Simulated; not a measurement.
Values are calculated unless marked as measured or tabulated.
Polarisability of neutral arsenic, [Ar] 3d10 4s2 4p3, at imaginary frequency. Code: a radial shooting solver on a logarithmic mesh with Libxc functionals. Model: scalar-relativistic Kohn-Sham, LB94 model potential, spin-polarised, spherical densities, finite nucleus; open shells are filled with parallel spins first; Fermi nuclear charge, rms radius 4.0968 fm. Response by self-consistent Sternheimer equations with the Hartree and adiabatic LDA kernel, the relativistic mass of each level held fixed and spin-orbit coupling left out.

w (hartree),alpha1(iw) (bohr^3)
0.00266,31.05
0.0143,30.99
0.0360,30.64
0.0697,29.58
0.118,27.28
0.186,23.44
0.280,18.44
0.413,13.18
0.605,8.553
0.892,5.068
1.35,2.772
2.12,1.415
3.59,0.6659
6.94,0.2612
17.5,0.06157

Static values: alpha1 = 31.05 bohr^3 (4.601 angstrom^3; uncoupled 44.54). C6 = 256.7, triple-dipole C9 = 5710 atomic units. One-pole (London) frequency 4 C6 / (3 alpha1^2) = 0.355 hartree, against 0.358 for minus the highest occupied eigenvalue. Recommended static value: 30 bohr^3 (Schwerdtfeger and Nagle, 2023 table).

Cost: the calculation behind this took 0.73 s on one thread (processor not recorded).
